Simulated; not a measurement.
Input (B2PLYP/def2-TZVPD):

Input:
```yaml
crystal:
  periodic: [false, false, false]
  atoms:
    - {symbol: C, position_ang: [2.55092980, 0.05999995, -0.38148346]}
    - {symbol: C, position_ang: [1.13582222, 0.45689305, -0.78758578]}
    - {symbol: C, position_ang: [0.02592254, -0.19855405, 0.07141675]}
    - {symbol: C, position_ang: [0.13510911, 0.19360314, 1.50349011]}
    - {symbol: C, position_ang: [-1.35786510, 0.14256627, -0.50509109]}
    - {symbol: C, position_ang: [-2.50329334, -0.61640794, 0.15748917]}
    - {symbol: H, position_ang: [2.77519043, 0.37633379, 0.63852734]}
    - {symbol: H, position_ang: [3.29141287, 0.51402166, -1.04251820]}
    - {symbol: H, position_ang: [2.68274392, -1.02401482, -0.42980507]}
    - {symbol: H, position_ang: [1.02399855, 1.54421612, -0.73133825]}
    - {symbol: H, position_ang: [0.96325388, 0.17958024, -1.83228496]}
    - {symbol: H, position_ang: [0.16729708, -1.28446569, -0.00426872]}
    - {symbol: H, position_ang: [0.70911065, -0.38378882, 2.21396004]}
    - {symbol: H, position_ang: [-0.26874901, 1.14236176, 1.83646442]}
    - {symbol: H, position_ang: [-1.35220231, -0.06811366, -1.57854039]}
    - {symbol: H, position_ang: [-1.52120972, 1.22120892, -0.40495286]}
    - {symbol: H, position_ang: [-2.37259314, -1.69559150, 0.04494076]}
    - {symbol: H, position_ang: [-2.55376718, -0.40122154, 1.22639780]}
    - {symbol: H, position_ang: [-3.46423730, -0.34912879, -0.28599590]}
basis:
  gaussian:
    orbitals: def2-TZVPD
hamiltonian:
  xc: {name: B2PLYP}
magnetization: {spin_polarized: true, initial_magnetization: 1}
correlation: {electrons: outside_noble_gas}
```

Output:

```
Functional definition: B2PLYP
integrals: 1.32 GiB planned
2394 factors; integrals over basis functions are off by at most 9.7e-4 eV
0.51 GiB of the device are held for the grids
2.07 GiB of device memory are held for the factors and their scratch space
mean field: 3.82 GiB planned
mean field evaluation 1: about -6410.6823 eV, gradient 4.3e1 eV
mean field evaluation 2: about -6410.7054 eV, gradient 4.3e1 eV
mean field evaluation 4: about -6419.6429 eV, gradient 3.1e0 eV
mean field evaluation 8: about -6419.6999 eV, gradient 3.4e-1 eV
mean field evaluation 16: about -6419.7010 eV, gradient 6.3e-4 eV
mean field -6419.70103274 eV, -235.9196615237 hartree, gradient 3.3e-6 eV, S^2 0.756681; 0 other end points of the search recorded, 0 dependent functions left out
6 core orbitals not correlated
reference -6419.70125915 eV, -235.9196698441 hartree; 19, 18 occupied and 314, 315 virtual orbitals, 2394 factors
second order -32.98215560 eV of doubles, -0.00000000 eV of singles
Total energy: -6428.60644117 eV, -236.2469292469 hartree
```

It need not be the lowest isomer of its formula.
